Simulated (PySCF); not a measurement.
Isomers of C6H14N2, one GFN2-xTB conformer each. Single-point energies are computed at PBE0/pcSseg-1 (PySCF, gas phase, no added dispersion term), electronic only.

```json
{"SMILES": "CCNN1CCCC1", "GFN2-xTB relative energy (kJ/mol)": "0.0"}
{"SMILES": "CCCNNC1CC1", "GFN2-xTB relative energy (kJ/mol)": "115.1"}
{"SMILES": "C=CCNNCCC", "GFN2-xTB relative energy (kJ/mol)": "141.3"}
{"SMILES": "CCCC/C=N\\NC", "GFN2-xTB relative energy (kJ/mol)": "48.4"}
{"SMILES": "C=CC[C@H](N)CCN", "GFN2-xTB relative energy (kJ/mol)": "97.1"}
{"SMILES": "C=CCN(C)NCC", "GFN2-xTB relative energy (kJ/mol)": "122.6"}
```

Conformers: `[CH3:1][CH2:2][NH:3][N:4]1[CH2:5][CH2:6][CH2:7][CH2:8]1` with C1–C2–N3–N4 -173°, C2–N3–N4–C5 151°, N3–N4–C5–C6 123°, N4–C5–C6–C7 28°, C5–C6–C7–C8 -38°, C6–C7–C8–N4 36°; `[CH3:1][CH2:2][CH2:3][NH:4][NH:5][CH:6]1[CH2:7][CH2:8]1` with C1–C2–C3–N4 74°, C2–C3–N4–N5 -177°, C3–N4–N5–C6 -83°, N4–N5–C6–C7 -141°; `[CH2:1]=[CH:2][CH2:3][NH:4][NH:5][CH2:6][CH2:7][CH3:8]` with C1–C2–C3–N4 -127°, C2–C3–N4–N5 178°, C3–N4–N5–C6 83°, N4–N5–C6–C7 169°, N5–C6–C7–C8 -63°; `[CH3:1][CH2:2][CH2:3][CH2:4]/[CH:5]=[N:6]\[NH:7][CH3:8]` with C1–C2–C3–C4 180°, C2–C3–C4–C5 180°, C3–C4–C5–N6 -173°, C5–N6–N7–C8 162°; `[CH2:1]=[CH:2][CH2:3][C@H:4]([NH2:5])[CH2:6][CH2:7][NH2:8]` with C1–C2–C3–C4 112°, C2–C3–C4–N5 -62°, C3–C4–N5–H -63° and 55°, C3–C4–C6–C7 -175°, C4–C6–C7–N8 -172°; `[CH2:1]=[CH:2][CH2:3][N:4]([CH3:5])[NH:6][CH2:7][CH3:8]` with C1–C2–C3–N4 128°, C2–C3–N4–C5 165°, C3–N4–N6–C7 92°, N4–N6–C7–C8 175°.

What does PBE0/pcSseg-1 give for the same structures?

```json
{"SMILES": "C=CC[C@H](N)CCN", "PBE0/pcSseg-1 E (Eh)": "-346.07909", "PBE0/pcSseg-1 (kJ/mol)": "0.0", "GFN2-xTB (kJ/mol)": "97.1", "point group": "C1"}
{"SMILES": "CCNN1CCCC1", "PBE0/pcSseg-1 E (Eh)": "-346.06814", "PBE0/pcSseg-1 (kJ/mol)": "28.7", "GFN2-xTB (kJ/mol)": "0.0", "point group": "C1"}
{"SMILES": "CCCC/C=N\\NC", "PBE0/pcSseg-1 E (Eh)": "-346.06677", "PBE0/pcSseg-1 (kJ/mol)": "32.3", "GFN2-xTB (kJ/mol)": "48.4", "point group": "C1"}
{"SMILES": "C=CCNNCCC", "PBE0/pcSseg-1 E (Eh)": "-346.04202", "PBE0/pcSseg-1 (kJ/mol)": "97.3", "GFN2-xTB (kJ/mol)": "141.3", "point group": "C1"}
{"SMILES": "CCCNNC1CC1", "PBE0/pcSseg-1 E (Eh)": "-346.04010", "PBE0/pcSseg-1 (kJ/mol)": "102.4", "GFN2-xTB (kJ/mol)": "115.1", "point group": "C1"}
{"SMILES": "C=CCN(C)NCC", "PBE0/pcSseg-1 E (Eh)": "-346.03622", "PBE0/pcSseg-1 (kJ/mol)": "112.6", "GFN2-xTB (kJ/mol)": "122.6", "point group": "C1"}
```

GFN2-xTB puts CCNN1CCCC1 lowest instead; measured from each level's own lowest isomer, the values differ by up to 97.1 kJ/mol (C=CC[C@H](N)CCN: 97.1 against 0.0). As drawn, the highest has an N–N linkage, which the lowest lacks. Neighbours about 10 kJ/mol apart or less (CCNN1CCCC1 and CCCC/C=N\NC; C=CCNNCCC and CCCNNC1CC1; CCCNNC1CC1 and C=CCN(C)NCC) can change places with a better method, another conformer or zero-point energy.

Which frontier levels, dipoles and rotational constants go with these structures?

| SMILES | HOMO (eV, PBE0/pcSseg-1) | LUMO (eV) | dipole (D) | A, B, C (MHz) |
| --- | --- | --- | --- | --- |
| C=CC[C@H](N)CCN | -6.55 | 0.32 | 1.22 | 6262, 789.8, 744.0 |
| CCNN1CCCC1 | -6.07 | 1.34 | 1.44 | 5544, 1046, 948.3 |
| CCCC/C=N\NC | -6.01 | 0.71 | 2.04 | 8678, 602.9, 576.8 |
| C=CCNNCCC | -6.51 | 0.22 | 1.47 | 8655, 658.1, 643.9 |
| CCCNNC1CC1 | -6.52 | 1.44 | 1.63 | 6559, 792.5, 778.4 |
| C=CCN(C)NCC | -6.33 | 0.26 | 0.99 | 2098, 1604, 987.3 |

Run times: 6 timed runs behind this (PBE0/pcSseg-1 NMR shielding; inputs of 22 atoms) took 23 s to 2.1 min of wall time each (median 77 s), on one thread (processor not recorded).
